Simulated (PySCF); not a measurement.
PySCF job for C4H10N, SMILES [CH2]C(C)(C)N, multiplicity 2, B3LYP/pcH-1. Geometry: B3LYP-D3(BJ)/def2-SVP. The isomer is the one that the SMILES or the coordinates give; other isomers of the formula were not compared. The values are those of a single conformer.

```python
import numpy as np
from pyscf import gto, scf, dft
from pyscf.prop.hfc import uks as hfc

mol = gto.M(
    atom='''
    C     1.14224953   -1.02649918    0.00000001
    C     0.03537463   -0.01386303   -0.00000000
    C     0.09123797    0.85975717   -1.25884108
    C     0.09123799    0.85975722    1.25884104
    N    -1.28515348   -0.70095066    0.00000003
    H     1.45500901   -1.49812606   -0.93696160
    H     1.45500903   -1.49812603    0.93696162
    H     0.03871020    0.23822239   -2.16846259
    H    -0.75867033    1.55854818   -1.27426712
    H     1.02990792    1.43298451   -1.29738679
    H    -0.75867032    1.55854822    1.27426706
    H     0.03871024    0.23822248    2.16846258
    H     1.02990794    1.43298456    1.29738672
    H    -1.34722003   -1.31575838   -0.81452361
    H    -1.34722002   -1.31575835    0.81452368
    ''',
    basis='pcH-1',
    charge=0,
    spin=1,
    max_memory=1600,
    verbose=3,
)
mf = dft.UKS(mol, xc='b3lyp').density_fit(auxbasis='def2-universal-jkfit')
mf.grids.level = 3
mf.conv_tol = 1e-10
mf.max_cycle = 100
mf.kernel()
fine, coarse = mf.grids, dft.Grids(mol).set(level=1).build(with_non0tab=True)
for _ in range(3):  # follow internal instabilities
    mf.grids = coarse
    mo, _, stable, _ = mf.stability(return_status=True, nroots=4)
    mf.grids = fine
    if stable:
        break
    mf.kernel(mf.make_rdm1(mo, mf.mo_occ))
A = hfc.HFC(mf).make_fcdip(mf.make_rdm1())  # Fermi contact and dipolar terms, MHz
print('atom   A(iso)/MHz   principal dipolar parts/MHz')
for i, a in enumerate(A):
    w = np.linalg.eigvalsh((a + a.T) / 2)
    print(f'{mol.atom_symbol(i):2s}{i + 1:3d} {w.mean():12.2f}', (w - w.mean()).round(2))
```

Log of the run:

```

WARN: HOMO -0.191709432131651 >= LUMO -0.191709432131654

converged SCF energy = -213.161098357743  <S^2> = 0.7543952  2S+1 = 2.0043904
<class 'pyscf.df.df_jk.DFUKS'> wavefunction is stable in the internal stability analysis
atom   A(iso)/MHz   principal dipolar parts/MHz
C   1        97.71 [-79.18 -78.64 157.81]
C   2       -27.55 [-1.15 -1.05  2.2 ]
C   3         5.87 [-1.7  -1.08  2.78]
C   4         5.87 [-1.7  -1.08  2.78]
N   5         0.63 [-7.36 -7.29 14.65]
H   6       -58.99 [-36.6   -1.32  37.92]
H   7       -58.99 [-36.6   -1.32  37.92]
H   8        -1.29 [-2.98 -2.5   5.48]
H   9         4.81 [-1.9  -1.28  3.18]
H  10         1.97 [-3.92 -2.41  6.33]
H  11         4.81 [-1.9  -1.28  3.18]
H  12        -1.29 [-2.98 -2.5   5.48]
H  13         1.97 [-3.92 -2.41  6.33]
H  14        -6.57 [-10.99  -1.82  12.81]
H  15        -6.57 [-10.99  -1.82  12.81]
```

Self-consistency was reached.
